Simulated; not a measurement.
Values are calculated unless marked as measured or tabulated.
Zr IV, 37 electrons, occupied as [Ar] 3d10 4s2 4p5 4d1 5p1 (not the ground configuration). Code: a radial shooting solver on a logarithmic mesh with Libxc functionals. Model: scalar-relativistic Kohn-Sham, BLYP, spin-polarised, spherical densities, finite nucleus; open shells are filled with parallel spins first (spin-orbit coupling, left out, can overturn this in heavy ions); Fermi nuclear charge, rms radius 4.2694 fm.

Normalised radial functions P(r) = r R(r), r in bohr:

r           4p up    4d up
0.002207   0.0017   0.0000
0.002944   0.0029   0.0000
0.003926   0.0048   0.0000
0.005195   0.0080   0.0001
0.006928   0.0133   0.0001
0.009241   0.0221   0.0003
0.01223    0.0357   0.0007
0.01631    0.0575   0.0016
0.02175    0.0902   0.0035
0.02878    0.1349   0.0073
0.03838    0.1943   0.0151
0.05079    0.2590   0.0299
0.06774    0.3146   0.0575
0.09034    0.3252   0.1041
0.1195     0.2501   0.1723
0.1594     0.0569   0.2622
0.2126    -0.2235   0.3507
0.2814    -0.4622   0.3933
0.3753    -0.4952   0.3367
0.5005    -0.2016   0.1417
0.6622     0.3146  -0.1634
0.8832     0.8128  -0.5122
1.178      0.9956  -0.7666
1.559      0.8047  -0.8130
2.079      0.4377  -0.6498
2.773      0.1544  -0.3854
3.669      0.0335  -0.1623
4.893      0.0035  -0.0407
6.526      0.0001  -0.0053
8.635      0.0000  -0.0003

4p up: eigenvalue -66.307 eV, 2 radial nodes at r = 0.170, 0.563 bohr, <r> = 1.31 bohr, 90 % of the charge inside 1.93 bohr. 4d up: eigenvalue -33.877 eV, 1 radial node at r = 0.576 bohr, <r> = 1.72 bohr, 90 % of the charge inside 2.64 bohr.

Run time: the run behind this took 0.2 s of wall time on one thread (processor not recorded).
